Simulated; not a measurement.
Trial structure: HfH(OH)3, start shape: square planar, trans H/O, O/O.

```xyz
8

Hf     0.0000    -0.3855     0.1099
O      2.3351    -0.3855     0.1099
H      2.7451    -0.3855     0.9890
O      0.0000     1.9496     0.1099
H      0.0000     2.3596    -0.7692
O     -2.3351    -0.3855     0.1099
H     -2.7451    -0.3855    -0.7692
H      0.0000    -2.3815     0.1099
```
Charge 0, spin multiplicity 1.

Problem. Describe the outcome of relaxing it with PBE/def2-TZVP with def2 ECPs, restricted.

Solution. After 24 energy evaluations the energy has fallen by 133.5 kcal/mol and the intended bonds are there, in a shape that is tetrahedral. The end point (C3): minimum.

Final distances Hf1–O2 1.940 Å, Hf1–O4 1.940 Å, Hf1–O6 1.940 Å, Hf1–H8 1.869 Å; angles at Hf1 105, 105, 105, 114, 114, 114°.

Spin–orbit coupling is left out, which matters for heavy atoms. Bonds are judged by distance (1.2 times the sum of covalent radii, 1.32 for bridging hydrogen, 1.5 where pieces are held stiffly; atoms across a flat four-ring of two O, N, S or halogen bridges, and doubly bridged s-block atoms, are not joined).
